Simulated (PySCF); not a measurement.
**A series of derivatives of C1C[SiH2]C1**

Parent skeleton `[CH2:1]1[CH2:2][SiH2:3][CH2:4]1`; one hydrogen on atom 2 is replaced by X. Hydrogens on one atom are averaged.

Calculated, not measured (PySCF 2.14.0 with density-fitted response routines): GIAO PBE0/pcSseg-1 shieldings, structure optimised with GFN2-xTB. No solvent model, rapidly exchanging positions averaged, non-relativistic Hamiltonian, one conformer.

References, each an isolated molecule treated in the same way: TMS for 13C and 29Si and 1H.

Parent (X = H): C1 22.6, C2 10.0, Si3 -30.8, C4 10.0, H(C1) 2.39, H(C2) 1.55, H(Si3) 4.88, H(C4) 1.55 ppm. Effects are Δδ = δ(X) − δ(H), positive for deshielding.

Known members:
```csv
X,C1,C2,Si3,C4,H(C1),H(C2),H(Si3),H(C4)
C2H5,+7.5,+21.3,+1.4,-4.1,-0.21,+0.23,-0.20,-0.20
CH2SiH3,+13.0,+17.5,+3.2,-4.7,-0.04,+0.41,-0.18,-0.22
SCF3,+13.3,+23.2,+14.7,-3.0,+0.33,+1.42,+0.18,-0.12
```

Four more derivatives gave (Δδ, ppm):
```json
{"compound": "1", "C1": "+8.9", "C2": "+29.6", "Si3": "+10.8", "C4": "-3.9", "H(C1)": "+0.63", "H(C2)": "+1.62", "H(Si3)": "+0.07", "H(C4)": "-0.01"}
{"compound": "2", "C1": "+2.5", "C2": "+35.0", "Si3": "-6.4", "C4": "-6.4", "H(C1)": "-0.13", "H(C2)": "+0.52", "H(Si3)": "-0.13", "H(C4)": "-0.31"}
{"compound": "3", "C1": "+7.1", "C2": "+17.2", "Si3": "+5.3", "C4": "-4.3", "H(C1)": "-0.20", "H(C2)": "+0.68", "H(Si3)": "-0.06", "H(C4)": "-0.14"}
{"compound": "4", "C1": "+5.5", "C2": "+21.0", "Si3": "+5.3", "C4": "-2.1", "H(C1)": "+0.25", "H(C2)": "+1.09", "H(Si3)": "+0.01", "H(C4)": "+0.02"}
```

**Question.** Their substituents are 2-pyridyl, CH2CN, CH=NMe, tBu. Which is which?

**Answer.** 1: X = 2-pyridyl (c1ccc([C@@H]2CC[SiH2]2)nc1); 2: X = tBu (CC(C)(C)[C@H]1CC[SiH2]1); 3: X = CH2CN (N#CC[C@@H]1CC[SiH2]1); 4: X = CH=NMe (C/N=C\[C@H]1CC[SiH2]1).

Cost: 8 timed runs behind this (PBE0/pcSseg-1 NMR shielding; inputs of 12 to 24 atoms) took 8.5 s to 1.9 min of wall time each (median 49 s), on one thread of Arm Neoverse N1 or Arm Neoverse V1 (where recorded). Some hosts were shared, so the times are rough.
